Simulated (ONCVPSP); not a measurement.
**Am: one change to an ONCV potential, before and after**

ONCVPSP 4.0.1 input, shortened (lines: element, Z, core and valence counts, functional; n l f; lmax; l rc ep ncon nbas qcut; lloc lpopt rc5 dvloc0; l nproj debl; icmod fcfact rcfact), Wu-Cohen, fully relativistic:

```
  Am 95.00   14    3  -118130      upf
    1    0    2.00
    2    0    2.00
    2    1    6.00
    3    0    2.00
    3    1    6.00
    3    2   10.00
    4    0    2.00
    4    1    6.00
    4    2   10.00
    4    3   14.00
    5    0    2.00
    5    1    6.00
    5    2   10.00
    5    3    6.00
    6    0    2.00
    6    1    6.00
    6    2    1.00
    2
    0    1.95    0.00    4    8    5.30
    1    2.50    0.00    4    7    6.10
    2    4.00    0.00    3    8    4.20
    4    5    1.50    0.00
    0    2    1.70
    1    3    2.20
    2    3    2.00
    0    0.00    0.00
```

Open shells are filled in proportion to 2j + 1.

In the s channel the program set the typed energies aside and used -2.479, 0.250 Ha.

All-electron outer shells of the reference configuration (Wu-Cohen, scalar-relativistic, ld1.x):

```json
{"shell": "6p", "level (eV)": "-39.03", "outermost node (bohr)": "0.83", "outermost maximum (bohr)": "1.50"}
{"shell": "5f", "level (eV)": "-19.66", "outermost node (bohr)": "0.41", "outermost maximum (bohr)": "0.95"}
{"shell": "6d", "level (eV)": "-14.44", "outermost node (bohr)": "1.00", "outermost maximum (bohr)": "2.16"}
```

Change: d: rc 5.82. In the s channel the program set the typed energies aside and used -2.479, 0.250 Ha. In the d channel the program set the typed energies aside and used -0.519, 0.050, 2.050 Ha (j = l + 1/2; the other j can differ).

Cutoffs: the cutoffs (Ha) at which the residual kinetic energy of the hardest occupied pseudo-wave falls to 1 and 0.1 mHa per electron; they do not see the model core or the augmentation charge, which bear on the density cutoff. Errors are all-electron minus pseudo energies relative to the spin-unpolarised reference configuration.

Question: What does the change do?

Answer: The potential gets neither clearly harder nor softer (12 Ha and 18 Ha → 12 Ha and 18 Ha); the s channel sets the loose cutoff, while the largest relative change is in d, which becomes softer; of the 4 tests that both files solve, the error grows in 1 and shrinks in 3 by more than 15 % and 0.3 meV (median size 27.9 → 9.9 meV); neither file shows a bound ghost.

| quantity | base | changed |
| --- | --- | --- |
| cutoff, loose | 12 Ha | 12 Ha |
| cutoff, tight | 18 Ha | 18 Ha |
| loose cutoff by channel | s 12 Ha, p 10 Ha, d 5.1 Ha | s 12 Ha, p 10 Ha, d 3.7 Ha |
| bound ghosts | none | none |
| GHOST(+) flags under 300 eV | s at 8.0 eV, d5/2 at 179.8 eV, p3/2 at 185.9 eV, d3/2 at 217.9 eV, p1/2 at 222.5 eV | s at 8.0 eV, d5/2 at 54.6 eV, d3/2 at 64.5 eV, p3/2 at 185.9 eV, p1/2 at 222.5 eV |
| error for 6s2 6p6 6d1 7s2, meV [ΔE -19.66 eV] | +76 | -0.8 |
| error for 6s2 6p6 6d1 7s1, meV [ΔE -12.58 eV] | +25 | +8.6 |
| error for 6s2 6p6 6d0, meV [ΔE 18.59 eV] | -13 | +224 |
| error for 6s2 6p5 6d1 7s2, meV [ΔE 11.37 eV] | +30 | -11 |
| s: phases at 1.98 bohr within 0.05 rad from the reference energy up to (Ha; the scan ends near 5) | to the end of the scan | to the end of the scan |
| p3/2: phases at 2.54 bohr within 0.05 rad from the reference energy up to (Ha; the scan ends near 5) | to the end of the scan | to the end of the scan |
| p1/2: phases at 2.54 bohr within 0.05 rad from the reference energy up to (Ha; the scan ends near 5) | to the end of the scan | to the end of the scan |

The phases are scanned on a grid, which can step over a narrow ghost, so a range of agreement may be shorter than given.

Time and hardware: of two timed runs behind this, the shorter took 16 s of wall time and the longer 18 s, on one thread (processor not recorded).
